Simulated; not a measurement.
Reactions of C$_{2}$H$_{6}$OSe, SMILES `C[Se]CO`.

Computed with an electronic-structure code on PBE0-D4/def2-TZVP structures; ΔE is electronic, products minus reactants. CCSD(T)/CBS adds triple-zeta CCSD(T) − MP2 to the extrapolated MP2 energy (def2 sets, frozen cores). This one scheme is used for every species. Functionals use def2-TZVPP. def2 core potentials past Kr. For Hf, Mg, Se outer-core shells are correlated without core-valence functions, which leaves a few kJ/mol of doubt a bond. Scalar relativity is left out up to krypton. Each species was taken in one conformer, which may not be the lowest.

```tsv
reaction	HF/CBS(def2) (kcal/mol)	MP2/CBS(def2) (kcal/mol)	r2SCAN-D4 (kcal/mol)	B2PLYP (kcal/mol)	CCSD(T)/CBS(def2) (kcal/mol)
`C[Se]CO` + `B1CO1` → `C[Se]B1CO1` + CH₃OH	-21.4	-21.4	-21.1	-20.8	-20.9
`C[Se]CO` + `[OH][Al]([F])[Cl]` → `C[Se][Al]([F])[Cl]` + `OCO`	6.7	10.6	8.7	9.7	9.1
`C[Se]CO` + `[OH][Hf]([OH])([Cl])[Cl]` → `C[O][Hf]([OH])([Cl])[Cl]` + `OC[SeH]`	8.6	14.3	11.5	10.8	12.5
`C[Se]CO` + `OBS` → `OBSCO` + `C[SeH]`	1.7	3.4	2.8	2.9	2.9
`C[Se]CO` + `[CH3][AlH2]` → `[CH3][AlH][Se]C` + CH₃OH	-37.5	-36.7	-35.7	-35.4	-36.2
`C[Se]CO` + `[Cl][AlH][Cl]` → `C[Se][Al]([Cl])[Cl]` + CH₃OH	-34.4	-34.5	-33.0	-32.5	-33.6
`C[Se]CO` + `[SH][Mg][SH]` → `C[S][Mg][SH]` + `OC[SeH]`	8.6	10.0	9.3	9.2	9.4
`C[Se]CO` + `O=CCO` → `O=CCOCO` + `C[SeH]`	0.3	7.4	5.5	4.7	5.5
```

Largest T1 diagnostic: 0.016, for `B1CO1`.

Wall-clock times of runs on species here (4 to 12 atoms): PBE0-D4/def2-TZVPP single point (21 runs), 0.85 to 4.7 s each on 2 to 4 threads, plus one NVIDIA H100 GPU for one of the runs; PBE0-D4/def2-TZVP vibrational analysis (14 runs), 11 s to 2.9 min each on 2 to 4 threads. They ran on various AMD EPYC and Arm Neoverse processors (where recorded). Some hosts and some GPUs were shared, so the times are rough. The program was a development build.
